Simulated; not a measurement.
Results of a calculation; reference values are marked as such.
Rn XXX, 57 electrons, occupied as [Kr] 4d10 4f11. Code: a radial shooting solver on a logarithmic mesh with Libxc functionals. Model: scalar-relativistic Kohn-Sham, PBE, spin-unpolarised, spherical densities, point nucleus.

Radial electron density D(r) = 4 pi r^2 rho(r):

```
   r/bohr * D(r) (the largest magnitude, 165, reaches the edge; | marks zero)
 0.001967 |            *
 0.002218 |              *
 0.002521 |                *
 0.002842 |                  *
 0.003205 |                     *
 0.003613 |                       *
 0.004107 |                          *
  0.00463 |                             *
 0.005221 |                                *
 0.005886 |                                  *
 0.006637 |                                    *
 0.007543 |                                      *
 0.008505 |                                       *
 0.009589 |                                        *
  0.01081 |                                       *
  0.01229 |                                      *
  0.01385 |                                     *
  0.01562 |                                    *
  0.01761 |                                   *
  0.01986 |                                   *
  0.02257 |                                    *
  0.02545 |                                      *
  0.02869 |                                         *
  0.03235 |                                              *
  0.03677 |                                                  *
  0.04146 |                                                     *
  0.04674 |                                                      *
   0.0527 |                                                     *
  0.05942 |                                                  *
  0.06753 |                                              *
  0.07614 |                                           *
  0.08585 |                                          *
   0.0968 |                                            *
     0.11 |                                                *
    0.124 |                                                  *
   0.1399 |                                                  *
   0.1577 |                                              *
   0.1778 |                                       *
   0.2021 |                                *
   0.2278 |                            *
   0.2569 |                             *
   0.2896 |                               *
   0.3292 |                                *
   0.3712 |                              *
   0.4185 |                         *
   0.4718 |                  *
    0.532 |           *
   0.6046 |     *
   0.6817 |  *
   0.7686 |*
   0.8667 *
    0.985 *
    1.111 *
    1.252 *
```

D(r) has 4 maxima, at r = 0.00974, 0.0467, 0.130, 0.329 bohr, and minima at 0.0192, 0.0831, 0.239 bohr, inside which lie 1.86, 10.98, 30.37 electrons.

Timing: the calculation behind this took 0.16 s on one thread (processor not recorded).
